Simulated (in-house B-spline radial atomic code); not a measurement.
At⁶⁺. Computed with a B-spline radial atomic code. Model: all-electron spherical atom, spin shells full or empty, radial basis limit, no spin-orbit coupling, Breit or QED, empty-state partial waves extrapolated as (l+1/2)^-4, RPA, G0W0 and static COHSEX of the highest shell as one setting changes (uncorrelated shells keep exact exchange).

In a row where one electron alone is correlated, RPA and GW hold only self-correlation.

Without the two-electron picture change, core correlation of heavy ions comes too large.

Given: element At; charge 6; filled core Xe; hamiltonian one-electron scalar X2C; mean-field start PBE; highest l of empty states 9; nuclear rms radius 5.5391 fm; highest mean-field shell 6s up.

Shell: 4f 7 7, 5d 5 5, 6s 1 0 (electrons up and down).

```json
{"lowest nl shells left uncorrelated": "0", "RPA correlation energy (hartree)": "-7.2387", "G0W0 level (eV)": "-88.004", "G0W0 minus most complete (meV)": "0", "COHSEX level (eV)": "-89.954"}
{"lowest nl shells left uncorrelated": "1", "RPA correlation energy (hartree)": "-6.9808", "G0W0 level (eV)": "-88.004", "G0W0 minus most complete (meV)": "0.2", "COHSEX level (eV)": "-89.954"}
{"lowest nl shells left uncorrelated": "2", "RPA correlation energy (hartree)": "-6.7618", "G0W0 level (eV)": "-88.006", "G0W0 minus most complete (meV)": "-1.4", "COHSEX level (eV)": "-89.958"}
{"lowest nl shells left uncorrelated": "3", "RPA correlation energy (hartree)": "-6.1301", "G0W0 level (eV)": "-88.004", "G0W0 minus most complete (meV)": "0.4", "COHSEX level (eV)": "-89.954"}
{"lowest nl shells left uncorrelated": "4", "RPA correlation energy (hartree)": "-5.9273", "G0W0 level (eV)": "-88.011", "G0W0 minus most complete (meV)": "-6.4", "COHSEX level (eV)": "-89.97"}
{"lowest nl shells left uncorrelated": "5", "RPA correlation energy (hartree)": "-5.2979", "G0W0 level (eV)": "-88.009", "G0W0 minus most complete (meV)": "-4.1", "COHSEX level (eV)": "-89.968"}
{"lowest nl shells left uncorrelated": "6", "RPA correlation energy (hartree)": "-4.2485", "G0W0 level (eV)": "-87.992", "G0W0 minus most complete (meV)": "12.3", "COHSEX level (eV)": "-89.94"}
{"lowest nl shells left uncorrelated": "7", "RPA correlation energy (hartree)": "-4.0581", "G0W0 level (eV)": "-88.027", "G0W0 minus most complete (meV)": "-22.1", "COHSEX level (eV)": "-90.017"}
{"lowest nl shells left uncorrelated": "8", "RPA correlation energy (hartree)": "?", "G0W0 level (eV)": "?", "G0W0 minus most complete (meV)": "?", "COHSEX level (eV)": "?"}
{"lowest nl shells left uncorrelated": "9", "RPA correlation energy (hartree)": "-2.5123", "G0W0 level (eV)": "-87.98", "G0W0 minus most complete (meV)": "24.2", "COHSEX level (eV)": "-89.952"}
{"lowest nl shells left uncorrelated": "10", "RPA correlation energy (hartree)": "-1.1312", "G0W0 level (eV)": "-87.775", "G0W0 minus most complete (meV)": "229.1", "COHSEX level (eV)": "-89.641"}
{"lowest nl shells left uncorrelated": "11", "RPA correlation energy (hartree)": "-0.99686", "G0W0 level (eV)": "-87.832", "G0W0 minus most complete (meV)": "172.7", "COHSEX level (eV)": "-89.75"}
{"lowest nl shells left uncorrelated": "12", "RPA correlation energy (hartree)": "?", "G0W0 level (eV)": "?", "G0W0 minus most complete (meV)": "?", "COHSEX level (eV)": "?"}
{"lowest nl shells left uncorrelated": "13", "RPA correlation energy (hartree)": "-0.016208", "G0W0 level (eV)": "-86.248", "G0W0 minus most complete (meV)": "1756.7", "COHSEX level (eV)": "-87.161"}
```

Problem. What follows for lowest nl shells left uncorrelated = 12?

Solution. RPA correlation energy -0.59955 hartree; G0W0 level -87.739 eV; G0W0 minus most complete 265 meV; COHSEX level -89.605 eV.

Problem. What follows for lowest nl shells left uncorrelated = 8?

Solution. RPA correlation energy -3.4846 hartree; G0W0 level -88.027 eV; G0W0 minus most complete -23 meV; COHSEX level -90.025 eV.

Cost: 14 timed runs behind this took 2 to 21 s of wall time each (median 13 s), on one thread of Arm Neoverse N1. The hosts were shared with other jobs.
